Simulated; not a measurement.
The numbers below are computed, except where a source is named.
Species: Ta2+. Configuration: [Xe] 4f14 5d3. Level of theory: scalar-relativistic Kohn-Sham, PBE, spin-polarised, spherical densities, finite nucleus; open shells are filled with parallel spins first (spin-orbit coupling, left out, can overturn this in heavy ions); Fermi nuclear charge, rms radius 5.3507 fm (a radial shooting solver on a logarithmic mesh with Libxc functionals).

Unscreened Slater integrals over Kohn-Sham orbitals (eV). They are taken over the spin-up orbitals. Empty in this configuration: 6s.

integral     value
F0(5d,5d)   12.496
F2(5d,5d)   6.4280
F4(5d,5d)   4.2071
F0(5d,4f)   16.250
F2(5d,4f)   3.5996
F4(5d,4f)   1.6756
G1(5d,4f)   1.4824
G3(5d,4f)   1.2345
G5(5d,4f)  0.94745
F0(5d,5p)   14.693
F2(5d,5p)   6.9239
G1(5d,5p)   8.0510
G3(5d,5p)   4.9369
F0(5d,5s)   15.261
G2(5d,5s)   4.9413
F0(5d,6s)   9.7640
G2(5d,6s)   2.9730
F0(4f,4f)   39.346
F2(4f,4f)   18.797
F4(4f,4f)   11.814
F6(4f,4f)   8.5056
F0(4f,5p)   23.077
F2(4f,5p)   7.4148
G2(4f,5p)   3.4574
G4(4f,5p)   2.7344
F0(4f,5s)   26.223
G3(4f,5s)   4.3204
F0(4f,6s)   11.209
G3(4f,6s)  0.39000
F0(5p,5p)   18.907
F2(5p,5p)   10.174
F0(5p,5s)   20.309
G1(5p,5s)   13.490
F0(5p,6s)   10.545
G1(5p,6s)  0.91603
F0(5s,5s)   22.172
F0(5s,6s)   10.741
G0(5s,6s)  0.49468
F0(6s,6s)   8.5652

Derived for the open shells (J is the average intra-shell exchange parameter used in DFT+U). 5d: Racah B = F2/49 - 5 F4/441 = 0.08348 eV, C = 35 F4/441 = 0.3339 eV, C/B = 4.00, F4/F2 = 0.654, J = (F2 + F4)/14 = 0.7597 eV.

The calculation behind this took 0.27 s of wall time on one thread (processor not recorded).
